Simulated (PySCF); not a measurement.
Molecule: SMILES CO[Si@H](N)[Se][SiH3], CH9NOSeSi2.

Numbering as in the mapped SMILES `[CH3:1][O:2][Si@H:3]([NH2:4])[Se:5][SiH3:6]`. Each H is labelled by its parent atom.

Geometry PBE0-D3(BJ)/def2-SVP throughout; GIAO in PySCF 2.14.0 with density-fitted response routines, gas phase, one conformer, non-relativistic; equivalent atoms averaged; basis pcSseg-1.

(1) How do the absolute shieldings σ depend on the functional? (a selection of nuclei; ppm; last column core-seconds on shared hosts with different chips, so compare them loosely)

(2) Which nucleus among those listed moves most, in ppm?

Results:

(1) 
| functional | kind | C1 | O2 | Si3 | Si6 | N4 | Se5 | H(Si3) | H(Si6) | H(N4) | core-s |
| --- | --- | --- | --- | --- | --- | --- | --- | --- | --- | --- | --- |
| HF | Hartree–Fock | 144.4 | 336.1 | 406.4 | 447.9 | 247.1 | 2447.3 | 26.67 | 27.37 | 30.81 | 12 |
| LDA | LDA | 128.0 | 296.3 | 318.9 | 385.0 | 230.0 | 2183.5 | 24.41 | 25.90 | 30.11 | 23 |
| PBE | GGA | 127.6 | 293.2 | 341.2 | 398.2 | 229.9 | 2212.9 | 25.02 | 26.46 | 30.56 | 28 |
| BLYP | GGA | 122.3 | 289.6 | 333.1 | 385.5 | 227.0 | 2171.2 | 25.32 | 26.73 | 30.77 | 28 |
| BP86 | GGA | 126.9 | 293.4 | 340.5 | 395.3 | 229.4 | 2205.1 | 25.11 | 26.54 | 30.61 | 28 |
| OPBE | GGA | 134.0 | 297.5 | 368.5 | 420.0 | 234.1 | 2261.1 | 25.19 | 26.56 | 30.54 | 27 |
| KT2 | GGA | 131.3 | 292.9 | 366.5 | 425.3 | 232.0 | 2237.1 | 25.04 | 26.49 | 30.49 | 24 |
| KT3 | GGA | 130.9 | 292.8 | 375.5 | 426.3 | 232.5 | 2238.5 | 25.43 | 26.80 | 30.66 | 24 |
| B97-D | GGA | 126.9 | 295.1 | 357.2 | 404.2 | 230.7 | 2200.3 | 25.48 | 26.83 | 30.78 | 24 |
| B3LYP | global hybrid | 127.6 | 301.7 | 346.3 | 397.0 | 232.1 | 2235.0 | 25.62 | 26.84 | 30.74 | 19 |
| PBE0 | global hybrid | 133.5 | 307.3 | 357.8 | 411.8 | 235.9 | 2289.0 | 25.45 | 26.64 | 30.57 | 24 |
| mPW1PW91 | global hybrid | 132.5 | 306.7 | 356.9 | 409.0 | 235.1 | 2283.3 | 25.55 | 26.73 | 30.62 | 23 |
| WP04 | global hybrid | 119.4 | 294.6 | 352.2 | 386.3 | 225.8 | 2163.5 | 26.44 | 27.59 | 30.84 | 26 |
| B97-2 | global hybrid | 132.7 | 306.0 | 365.4 | 414.4 | 235.6 | 2274.5 | 25.65 | 26.84 | 30.70 | 25 |
| BHandHLYP | global hybrid | 134.4 | 316.5 | 367.3 | 415.0 | 238.5 | 2318.2 | 26.04 | 27.02 | 30.71 | 24 |
| CAM-B3LYP | range-separated hybrid | 131.5 | 311.4 | 349.3 | 403.5 | 236.8 | 2267.6 | 25.71 | 26.83 | 30.68 | 36 |
| wB97X-D | range-separated hybrid | 133.4 | 311.3 | 358.6 | 411.6 | 237.3 | 2297.6 | 25.72 | 26.83 | 30.68 | 34 |
| LC-wPBE | range-separated hybrid | 138.1 | 321.6 | 360.5 | 418.1 | 242.3 | 2327.8 | 25.81 | 26.86 | 30.67 | 44 |

(2) Se5 (selenium bonded to 2 Si): from 2163.5 ppm with WP04 to 2447.3 ppm with HF. The smallest spread is 0.72 ppm, at H(N4). Proton shifts span only some 12 ppm, so a few tenths of a ppm matter as much there as several ppm in carbon.

Relativistic effects, spin–orbit coupling among them, are left out; they matter for Se and for the light atoms bonded to it.
